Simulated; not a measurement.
The numbers below are computed, except where a source is named.
Species: the francium ion Fr0.25+. Configuration: 1s1.75 2s2 2p6 3s2 3p6 3d10 4s2 4p6 4d10 4f14 5s2 5p6 5d10 6s2 6p6 7s1 (fractional occupations, a model configuration).

Code: a radial shooting solver on a logarithmic mesh with Libxc functionals. Model: Dirac Kohn-Sham, LDA (Slater exchange, Perdew-Wang correlation), spin-unpolarised, spherical densities, finite nucleus; Fermi nuclear charge, rms radius 5.6951 fm.

Energy parts (hartree):
| part | energy |
|---|---|
| total | -23376.0615 |
| kinetic | 27722.4154 |
| electron-nucleus | -59810.5740 |
| Hartree | 9123.4056 |
| exchange-correlation | -411.3085 |

Orbitals (lengths in bohr, moments of r in powers of bohr):
orbital	occ.	eigenvalue (hartree)	<1/r>
1s1/2	1.75	-3725.551	111.3
2s1/2	2	-682.5168	27.87
2p1/2	2	-658.6121	27.88
2p3/2	4	-550.7851	21.42
3s1/2	2	-168.6234	10.20
3p1/2	2	-157.3953	10.12
3p3/2	4	-132.9184	8.423
3d3/2	4	-114.2162	8.331
3d5/2	6	-109.0939	7.968
4s1/2	2	-40.92399	4.360
4p1/2	2	-35.89230	4.258
4p3/2	4	-29.68138	3.667
4d3/2	4	-21.41217	3.483
4d5/2	6	-20.25130	3.355
4f5/2	6	-9.40993	3.061
4f7/2	8	-9.12410	3.013
5s1/2	2	-8.32030	1.888
5p1/2	2	-6.45042	1.775
5p3/2	4	-5.10173	1.558
5d3/2	4	-2.37295	1.315
5d5/2	6	-2.18415	1.267
6s1/2	2	-1.14763	0.7538
6p1/2	2	-0.67132	0.6459
6p3/2	4	-0.49226	0.5567
7s1/2	1	-0.13126	0.2489

The highest occupied level is 7s1/2 at -3.572 eV. The density falls to 0.001 e/bohr^3 at r = 4.92 bohr.

The calculation behind this took 0.21 s (wall time) on one thread (processor not recorded).
